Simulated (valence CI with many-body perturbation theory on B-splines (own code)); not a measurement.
## Energy levels of Bh⁹⁴⁺

Computed by relativistic CI+MBPT: three valence electrons over a frozen Dirac-Fock core [Ne], radial functions for each j: 11 s, 11 p, 9 d, 7 f, 5 g, 2 h, 1 i, with the one-electron correlation potential Σ1 (screened to all orders), the two-electron term Σ2, the three-electron term Σ3, Breit, model QED; selected single and double excitations, second order for the rest (own B-spline code, finite nucleus).

No measured spectrum was set against this ion. As an estimate, large intervals hold to a few tenths of a per cent, small ones and those within an open d or f shell to about a per cent.

Levels 1 to 45 of 70, with energies above the lowest level, (3s^2 3p1/2) J=1/2. "Leading %" is the weight of the configuration and term that name the level; weights of strongly mixed levels are sums over their largest components and can fall short. In the jj column 3d3/2^4 stands for four electrons in 3d with j = 3/2. Lifetimes count E1, E2, E3, M1 and M2 decay at the calculated energies, and are blank where another channel may lead or the interval is too uncertain; long ones can be off by a factor of two.

| No. | Configuration | Term | J | E (Ry) | Leading % | Lifetime | g | Leading jj |
| --- | --- | --- | --- | --- | --- | --- | --- | --- |
| 1 | 3s2.3p | 2P° | 1/2 | 0.00 | 100 |  | 0.619 | 3s^2 3p1/2 (100 %) |
| 2 | 3s.3p2 | 4P | 1/2 | 22.98 | 46 | 9.63 ps | 1.987 | 3s 3p1/2^2 (100 %) |
| 3 | 3s2.3p | 2P° | 3/2 | 171.94 | 99 | 9.30 ps | 1.302 | 3s^2 3p3/2 (99 %) |
| 4 | 3s.3p2 | 4P | 3/2 | 190.92 | 84 | 1.30 ps | 1.566 | 3s 3p1/2 3p3/2 (98 %) |
| 5 | 3s.3p2 | 2D | 5/2 | 193.17 | 65 | 20.7 ps | 1.301 | 3s 3p1/2 3p3/2 (100 %) |
| 6 | 3s2.3d | 2D | 3/2 | 194.76 | 35 | 87.1 fs | 0.959 | 3s 3p1/2 3p3/2 (64 %) |
| 7 | 3s.3p2 | 2P | 1/2 | 196.76 | 67 | 8.75 fs | 1.297 | 3s 3p1/2 3p3/2 (100 %) |
| 8 | 3s2.3d | 2D | 3/2 | 200.51 | 62 | 5.98 fs | 0.842 | 3s^2 3d3/2 (62 %) |
| 9 | 3s.3p.3d | 4F° | 3/2 | 215.43 | 67 | 8.39 ps | 0.576 | 3s 3p1/2 3d3/2 (94 %) |
| 10 | 3s.3p.3d | 2F° | 5/2 | 217.86 | 38 | 11.9 ps | 0.983 | 3s 3p1/2 3d3/2 (100 %) |
| 11 | 3p3 | 2P° | 3/2 | 218.22 | 31 | 159 fs | 1.166 | 3p1/2^2 3p3/2 (62 %) |
| 12 | 3s.3p.3d | 4D° | 1/2 | 221.44 | 52 | 11.5 fs | 0.413 | 3s 3p1/2 3d3/2 (100 %) |
| 13 | 3s.3p.3d | 4D° | 3/2 | 223.29 | 20 | 6.08 fs | 1.246 | 3s 3p1/2 3d3/2 (69 %) |
| 14 | 3s2.3d | 2D | 5/2 | 231.25 | 99 | 430 fs | 1.172 | 3s^2 3d5/2 (99 %) |
| 15 | 3p2.3d | 2D | 3/2 | 242.99 | 44 | 2.60 ps | 0.766 | 3p1/2^2 3d3/2 (99 %) |
| 16 | 3s.3p.3d | 4P° | 5/2 | 250.66 | 38 | 443 fs | 1.335 | 3s 3p1/2 3d5/2 (100 %) |
| 17 | 3s.3p.3d | 2F° | 7/2 | 252.57 | 42 | 499 fs | 1.208 | 3s 3p1/2 3d5/2 (100 %) |
| 18 | 3s.3p.3d | 2F° | 5/2 | 253.83 | 49 | 459 fs | 1.017 | 3s 3p1/2 3d5/2 (100 %) |
| 19 | 3s.3p.3d | 2P° | 3/2 | 254.12 | 40 | 234 fs | 1.113 | 3s 3p1/2 3d5/2 (99 %) |
| 20 | 3p2.3d | 2D | 5/2 | 277.85 | 37 | 442 fs | 1.172 | 3p1/2^2 3d5/2 (99 %) |
| 21 | 3s.3p2 | 4P | 5/2 | 364.18 | 65 | 36.1 fs | 1.428 | 3s 3p3/2^2 (100 %) |
| 22 | 3s.3p2 | 2S | 1/2 | 368.69 | 67 | 11.9 fs | 1.940 | 3s 3p3/2^2 (100 %) |
| 23 | 3s.3p2 | 2P | 3/2 | 369.53 | 57 | 5.88 fs | 1.172 | 3s 3p3/2^2 (100 %) |
| 24 | 3p3 | 2D° | 5/2 | 387.55 | 41 | 32.6 fs | 1.191 | 3s 3p3/2 3d3/2 (59 %) |
| 25 | 3p3 | 4S° | 3/2 | 388.92 | 32 | 14.3 fs | 1.398 | 3p1/2 3p3/2^2 (58 %) |
| 26 | 3s.3p.3d | 4P° | 1/2 | 390.03 | 79 | 14.8 fs | 2.128 | 3s 3p3/2 3d3/2 (94 %) |
| 27 | 3s.3p.3d | 4D° | 3/2 | 390.35 | 30 | 6.90 fs | 1.224 | 3s 3p3/2 3d3/2 (68 %) |
| 28 | 3s.3p.3d | 2F° | 7/2 | 390.84 | 48 | 15.8 fs | 1.177 | 3s 3p3/2 3d3/2 (100 %) |
| 29 | 3p3 | 2P° | 1/2 | 391.18 | 63 | 11.1 fs | 0.600 | 3p1/2 3p3/2^2 (63 %) |
| 30 | 3p3 | 2D° | 5/2 | 391.56 | 35 | 7.52 fs | 1.099 | 3s 3p3/2 3d3/2 (64 %) |
| 31 | 3s.3p.3d | 2D° | 3/2 | 394.72 | 53 | 5.15 fs | 1.014 | 3s 3p3/2 3d3/2 (89 %) |
| 32 | 3s.3p.3d | 2F° | 5/2 | 395.96 | 47 | 4.23 fs | 1.003 | 3s 3p3/2 3d3/2 (77 %) |
| 33 | 3s.3p.3d | 2P° | 1/2 | 397.10 | 48 | 4.00 fs | 0.612 | 3s 3p3/2 3d3/2 (70 %) |
| 34 | 3p2.3d | 2F | 5/2 | 411.21 | 43 | 26.2 fs | 0.941 | 3p1/2 3p3/2 3d3/2 (85 %) |
| 35 | 3p2.3d | 4F | 3/2 | 412.39 | 40 | 14.7 fs | 0.851 | 3p1/2 3p3/2 3d3/2 (96 %) |
| 36 | 3p2.3d | 4D | 1/2 | 412.84 | 80 | 11.6 fs | 0.161 | 3p1/2 3p3/2 3d3/2 (99 %) |
| 37 | 3p2.3d | 2G | 7/2 | 413.40 | 58 | 12.7 fs | 0.982 | 3p1/2 3p3/2 3d3/2 (99 %) |
| 38 | 3s.3d2 | 4F | 3/2 | 415.44 | 39 | 8.12 fs | 0.794 | 3s 3d3/2^2 (58 %) |
| 39 | 3p2.3d | 4F | 5/2 | 415.92 | 25 | 9.17 fs | 1.071 | 3p1/2 3p3/2 3d3/2 (71 %) |
| 40 | 3p2.3d | 2P | 1/2 | 416.43 | 25 | 12.4 fs | 1.718 | 3p1/2 3p3/2 3d3/2 (70 %) |
| 41 | 3s.3d2 | 4F | 3/2 | 418.40 | 30 | 5.25 fs | 0.880 | 3p1/2 3p3/2 3d3/2 (62 %) |
| 42 | 3s.3d2 | 4F | 5/2 | 420.03 | 22 | 4.40 fs | 1.050 | 3s 3d3/2^2 (57 %) |
| 43 | 3s.3p.3d | 4F° | 9/2 | 420.23 | 100 | 16.3 ps | 1.302 | 3s 3p3/2 3d5/2 (100 %) |
| 44 | 3s.3d2 | 4P | 1/2 | 422.08 | 35 | 4.52 fs | 1.963 | 3s 3d3/2^2 (70 %) |
| 45 | 3s.3p.3d | 2D° | 5/2 | 422.81 | 44 | 59.0 fs | 1.327 | 3s 3p3/2 3d5/2 (100 %) |

The ionisation energy to 3s2 1S_0 of the next ion comes out as 17265 eV (NIST: 17300 ± 400 eV (theoretical)). All 70 levels together are meant to be complete up to 467.34 Ry.

Cost: the run behind this took 71 s of wall time on one thread of AMD EPYC 9R45 (Zen 5). The host was shared with other jobs.
